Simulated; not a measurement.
The numbers below are computed, except where a source is named.
Species: Sg II. Configuration: [Hg] 5f14 6p5 6d3 7s2 7p1 (not the ground configuration).

Level of theory: scalar-relativistic Kohn-Sham, PBE, spin-polarised, spherical densities, finite nucleus; open shells are filled with parallel spins first (spin-orbit coupling, left out, can overturn this in heavy ions); Fermi nuclear charge, rms radius 5.97 fm (estimated from 0.836 A^(1/3) + 0.57 fm) (a radial shooting solver on a logarithmic mesh with Libxc functionals).

Energy parts (eV):
total: -1100770.94
kinetic: 1394513.64
electron-nucleus: -2876289.70
Hartree: 397703.05
exchange-correlation: -16697.92

Orbitals (lengths in bohr, moments of r in powers of bohr; r(max) is where P^2 peaks):
| orbital | occ. | eigenvalue (eV) | <r> | <1/r> | r(max) |
|---|---|---|---|---|---|
| 1s up | 1 | -165716.7 | 0.01087 | 163.2 | 0.006076 |
| 1s down | 1 | -165716.7 | 0.01087 | 163.2 | 0.006076 |
| 2s up | 1 | -32860.60 | 0.04558 | 38.56 | 0.03813 |
| 2s down | 1 | -32860.49 | 0.04558 | 38.56 | 0.03813 |
| 2p up | 3 | -25618.28 | 0.04465 | 29.09 | 0.03432 |
| 2p down | 3 | -25618.16 | 0.04465 | 29.09 | 0.03432 |
| 3s up | 1 | -8673.922 | 0.1184 | 13.93 | 0.1094 |
| 3s down | 1 | -8673.862 | 0.1184 | 13.93 | 0.1094 |
| 3p up | 3 | -6723.663 | 0.1263 | 11.35 | 0.1161 |
| 3p down | 3 | -6723.600 | 0.1263 | 11.35 | 0.1161 |
| 3d up | 5 | -5395.481 | 0.1159 | 10.31 | 0.09577 |
| 3d down | 5 | -5395.392 | 0.1159 | 10.31 | 0.09577 |
| 4s up | 1 | -2403.994 | 0.2530 | 6.108 | 0.2424 |
| 4s down | 1 | -2403.871 | 0.2530 | 6.108 | 0.2424 |
| 4p up | 3 | -1771.162 | 0.2796 | 5.115 | 0.2667 |
| 4p down | 3 | -1771.043 | 0.2796 | 5.115 | 0.2667 |
| 4d up | 5 | -1264.981 | 0.2886 | 4.596 | 0.2692 |
| 4d down | 5 | -1264.846 | 0.2886 | 4.597 | 0.2692 |
| 4f up | 7 | -773.5073 | 0.2762 | 4.250 | 0.2283 |
| 4f down | 7 | -773.3806 | 0.2762 | 4.250 | 0.2283 |
| 5s up | 1 | -594.5267 | 0.5059 | 2.864 | 0.4875 |
| 5s down | 1 | -594.2440 | 0.5060 | 2.864 | 0.4875 |
| 5p up | 3 | -387.7960 | 0.5794 | 2.389 | 0.5516 |
| 5p down | 3 | -387.5551 | 0.5794 | 2.389 | 0.5517 |
| 5d up | 5 | -209.0552 | 0.6617 | 2.022 | 0.6104 |
| 5d down | 5 | -208.7725 | 0.6611 | 2.023 | 0.6104 |
| 5f up | 7 | -45.5079 | 0.8592 | 1.524 | 0.7034 |
| 5f down | 7 | -44.7438 | 0.8512 | 1.535 | 0.7021 |
| 6s up | 1 | -106.4219 | 1.078 | 1.247 | 0.9979 |
| 6s down | 1 | -104.9054 | 1.072 | 1.256 | 0.9943 |
| 6p up | 3 | -55.6900 | 1.351 | 0.9620 | 1.213 |
| 6p down | 2 | -53.3515 | 1.343 | 0.9702 | 1.206 |
| 6d up | 3 | -16.4581 | 1.999 | 0.6370 | 1.643 |
| 6d down | 0 | -13.8320 | 2.037 | 0.6290 | 1.643 |
| 7s up | 1 | -17.3274 | 2.638 | 0.4797 | 2.352 |
| 7s down | 1 | -15.2017 | 2.702 | 0.4669 | 2.379 |
| 7p up | 1 | -8.6958 | 3.656 | 0.3413 | 3.192 |
| 7p down | 0 | -7.2643 | 3.824 | 0.3242 | 3.301 |

The highest occupied level is 7p up at -8.696 eV. The configuration is held as typed, so some empty levels lie below it. The electron density at the nucleus is 2.341e+07 e/bohr^3 (large components only). Spin moment in Bohr magnetons: 5.

Cost: the calculation behind this took 0.37 s (wall time) on one thread (processor not recorded).
